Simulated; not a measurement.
Values are calculated unless marked as measured or tabulated.
Species: Lv. Configuration: [Rn] 5f14 6d10 7s2 7p3 6f1 (a chosen configuration; the ground configuration is not known).

Level of theory: Dirac Kohn-Sham, LDA (Slater exchange, Perdew-Wang correlation), spin-unpolarised, spherical densities, finite nucleus; open shells are shared between the two j in proportion to 2j + 1; Fermi nuclear charge, rms radius 6.12 fm (estimated from 0.836 A^(1/3) + 0.57 fm) (a radial shooting solver on a logarithmic mesh with Libxc functionals).

Energy parts (eV):
part                       energy
total                 -1420799.69
kinetic                2117742.05
electron-nucleus      -4017042.81
Hartree                 498391.82
exchange-correlation    -19890.74

Orbitals (lengths in bohr, moments of r in powers of bohr; r(max) is where P^2 peaks):
| orbital | occ. | eigenvalue (eV) | r(max) |
|---|---|---|---|
| 1s1/2 | 2 | -210836.0 | 0.004769 |
| 2s1/2 | 2 | -43625.74 | 0.03225 |
| 2p1/2 | 2 | -42710.22 | 0.02034 |
| 2p3/2 | 4 | -29407.10 | 0.03315 |
| 3s1/2 | 2 | -11798.76 | 0.09357 |
| 3p1/2 | 2 | -11309.55 | 0.08448 |
| 3p3/2 | 4 | -8072.868 | 0.1092 |
| 3d3/2 | 4 | -7264.225 | 0.08220 |
| 3d5/2 | 6 | -6737.867 | 0.08809 |
| 4s1/2 | 2 | -3441.129 | 0.2076 |
| 4p1/2 | 2 | -3192.133 | 0.2013 |
| 4p3/2 | 4 | -2258.655 | 0.2462 |
| 4d3/2 | 4 | -1862.218 | 0.2321 |
| 4d5/2 | 6 | -1717.816 | 0.2433 |
| 4f5/2 | 6 | -1198.695 | 0.1976 |
| 4f7/2 | 8 | -1155.693 | 0.2023 |
| 5s1/2 | 2 | -935.7252 | 0.4115 |
| 5p1/2 | 2 | -820.6664 | 0.4132 |
| 5p3/2 | 4 | -545.1214 | 0.4963 |
| 5d3/2 | 4 | -375.3384 | 0.5098 |
| 5d5/2 | 6 | -337.4347 | 0.5323 |
| 5f5/2 | 6 | -134.6585 | 0.5621 |
| 5f7/2 | 8 | -126.1119 | 0.5739 |
| 6s1/2 | 2 | -195.0846 | 0.8032 |
| 6p1/2 | 2 | -151.0241 | 0.8352 |
| 6p3/2 | 4 | -88.0183 | 1.023 |
| 6d3/2 | 4 | -35.5748 | 1.181 |
| 6d5/2 | 6 | -29.9275 | 1.249 |
| 6f5/2 | 0.428571 | -0.4315 | 15.83 |
| 6f7/2 | 0.571429 | -0.4313 | 15.83 |
| 7s1/2 | 2 | -27.1765 | 1.743 |
| 7p1/2 | 1 | -16.4144 | 1.962 |
| 7p3/2 | 2 | -9.1137 | 2.599 |
| 7d3/2 | 0 | -1.9159 | 4.350 |
| 7d5/2 | 0 | -1.7208 | 4.680 |
| 7f5/2 | 0 | -0.0168 | 29.12 |
| 7f7/2 | 0 | -0.0166 | 29.14 |

The highest occupied level is 6f7/2 at -0.431 eV. The configuration is held as typed, so some empty levels lie below it. Summed over all electrons, <r^2> = 395.5 bohr^2, which gives a Langevin (diamagnetic) susceptibility term of -313 x 10^-6 cm^3/mol.

Run on one thread of a shared host, so times are rough (Arm Neoverse V2): 0.26 s of CPU time, 0.26 s wall, 15 iterations on 2440 mesh points.
